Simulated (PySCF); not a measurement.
# Computed vibrations of [Dy(Cp)H2]−

[Dy(Cp)H2]− (singlet in the valence; each metal's 4f electrons, 10 of them, lie in its core potential, out of spins and levels). PySCF 2.14.0, RKS PBE0, Dy lcecp-0-SVP with ECP56, C def2-SVP, H def2-SVP; non-relativistic Hamiltonian with scalar-relativistic core potentials where named; density fitting; no spin-orbit coupling. Central differences of gradients.

```xyz
13

Dy    0.0000    0.0002   -0.7347
C     1.1638    0.3104    1.9109
C     0.0631    1.2008    1.9091
C    -1.1250    0.4302    1.9118
C    -0.7584   -0.9354    1.9129
C     0.6564   -1.0095    1.9122
H     2.2188    0.5904    1.9093
H     0.1207    2.2918    1.9304
H    -2.1453    0.8182    1.9126
H    -1.4489   -1.7817    1.9269
H     1.2544   -1.9235    1.9279
H     1.9248    0.0033   -1.9474
H    -1.9235    0.0030   -1.9496
```

Run from Python with OMP_NUM_THREADS=4. Where DIIS fails, smearing, a level shift and second-order steps follow.
It took 16 min on 4 threads of Intel(R) Xeon(R) Processor @ 2.50GHz (Skylake/Cascade Lake), on a shared host.

What are the harmonic wavenumbers and infrared intensities?

Negative numbers are unstable modes, those under 60 cm⁻¹ near the noise; a finer grid moves soft modes by up to 10 cm⁻¹.
| cm⁻¹ | km/mol | symmetry |
| --- | --- | --- |
| -28 | – |  |
| 170 | 13.6 |  |
| 173 | 8.8 |  |
| 176 | 44.8 |  |
| 185 | 101.8 |  |
| 227 | 709.0 |  |
| 422 | 472.4 |  |
| 636 | 0.1 |  |
| 637 | 0.1 |  |
| 740 | 0.9 |  |
| 744 | 56.7 |  |
| 746 | 144.7 |  |
| 846 | 0.0 |  |
| 846 | 0.0 |  |
| 875 | 0.1 |  |
| 876 | 0.1 |  |
| 984 | 812.4 |  |
| 1027 | 26.5 |  |
| 1028 | 46.9 |  |
| 1050 | 434.2 |  |
| 1064 | 0.8 |  |
| 1065 | 0.5 |  |
| 1170 | 0.3 |  |
| 1271 | 0.0 |  |
| 1437 | 0.0 |  |
| 1438 | 0.0 |  |
| 1487 | 1.2 |  |
| 1489 | 0.3 |  |
| 3208 | 3.1 |  |
| 3208 | 1.8 |  |
| 3226 | 26.1 |  |
| 3235 | 21.7 |  |
| 3245 | 1.2 |  |

Is this a minimum?

Probably not: 1 unstable, though so soft as to be near the noise; the lowest moves the atoms so:
```
Dy   0.00  0.00  0.00
C    0.01 -0.03  0.00
C    0.03  0.00  0.00
C    0.01  0.03  0.00
C   -0.02  0.02  0.00
C   -0.03 -0.01  0.00
H    0.01 -0.05 -0.01
H    0.06  0.00  0.00
H    0.02  0.05  0.01
H   -0.04  0.04 -0.01
H   -0.05 -0.03  0.00
H    0.00  0.70  0.00
H    0.00 -0.70  0.00
```

An lcecp potential fixes the number of 4f electrons, so in runs with it no electron can move into or out of that shell; real Dy(II) is rare or takes another configuration.
